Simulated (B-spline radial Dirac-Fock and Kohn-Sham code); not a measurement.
**Form factor and incoherent scattering function of Am⁸¹⁺**

System: americium as Am⁸¹⁺, configuration [Ne] 3s2 3p2.

These are calculated numbers from a radial atomic solver; the model is Dirac-Fock orbitals of the configuration average with a finite nucleus. f₀ is the Fourier transform of the spherical electron density, S the Waller-Hartree incoherent function, and s = sin θ/λ. The electron scattering factor follows from the Mott-Bethe formula f_e = 0.023934 Å⁻¹·(Z − f₀)/s².

```
s (Å⁻¹)      f₀      S  f_e (Å)
      0  14.000  0.000        –
   0.05  13.998  0.003  775.480
    0.1  13.992  0.010  193.884
   0.15  13.982  0.024   86.181
    0.2  13.969  0.042   48.485
   0.25  13.951  0.065   31.037
    0.3  13.930  0.093   21.559
   0.35  13.905  0.127   15.844
    0.4  13.876  0.165   12.135
   0.45  13.844  0.208    9.592
    0.5  13.807  0.256    7.773
    0.6  13.724  0.365    5.403
    0.7  13.627  0.490    3.975
    0.8  13.517  0.632    3.047
    0.9  13.394  0.788    2.411
      1  13.260  0.956    1.956
    1.1  13.114  1.136    1.620
    1.2  12.958  1.325    1.364
    1.4  12.619  1.726    1.006
    1.6  12.251  2.146    0.774
    1.8  11.860  2.574    0.614
      2  11.454  3.000    0.500
    2.5  10.419  4.010    0.324
      3   9.423  4.896    0.228
    3.5   8.522  5.649    0.169
      4   7.742  6.296    0.131
      5   6.514  7.384    0.085
      6   5.594  8.314    0.059
```

f₀ starts at the number of electrons, 14, and has fallen to half at s ≈ 4.60 Å⁻¹. The sum of ⟨r²⟩ over the electrons is 0.1060 bohr². For an ion f_e diverges as s goes to zero, because of the net charge.
